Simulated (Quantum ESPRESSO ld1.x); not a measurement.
Species: Am LXXX. Configuration: [Ne] 3s2 3p4 (the NIST ground configuration).

All-electron calculation, scalar-relativistic Kohn-Sham, LDA (Slater exchange, VWN5 correlation), spin-polarised, spherical densities, point nucleus; open shells are filled with parallel spins first. Program: ld1.x of Quantum ESPRESSO 7.5.

Energy parts (eV):
total: -602868.5
kinetic: 757134.8
electron-nucleus: -1402320.2
Hartree: 48237.5
exchange-correlation: -5920.6

Orbitals (lengths in bohr, moments of r in powers of bohr; r(max) is where P^2 peaks):
orbital  occ.  eigenvalue (eV)  <1/r>      <r>  r(max)
1s up       1          -132961  130.6  0.01299  0.0076
1s down     1          -132950  130.6  0.01299  0.0076
2s up       1         -30908.6  31.05  0.05409   0.046
2s down     1         -30899.4  31.05  0.05409   0.046
2p up       3         -26665.4  25.39  0.05073   0.039
2p down     3         -26653.9  25.39  0.05073   0.039
3s up       1         -12304.5  12.19   0.1326   0.126
3s down     1         -12277.6  12.19   0.1326   0.126
3p up       3         -11089.0  10.61   0.1347   0.127
3p down     1         -11062.2  10.60   0.1348   0.127

The highest occupied level is 3p down at -11062.2 eV. Summed over all electrons, <r^2> = 0.1506 bohr^2, which gives a Langevin (diamagnetic) susceptibility term of -0.119 x 10^-6 cm^3/mol. For comparison, the ionisation energy in NIST's Atomic Spectra Database is 10830 eV (theoretical). In exact Kohn-Sham theory the highest level is minus the ionisation energy; the functional's error, spin-orbit coupling or QED terms that a run lacks, the filling of open shells and the uncertainty of a tabulated value can all part the two. The density falls to 0.001 e/bohr^3 at r = 0.43 bohr. Spin moment in Bohr magnetons: 2.

Beside tabulated values, note that scalar-relativistic runs lack spin-orbit coupling.

The calculation behind this needed 1 s of wall time on one thread (processor not recorded).
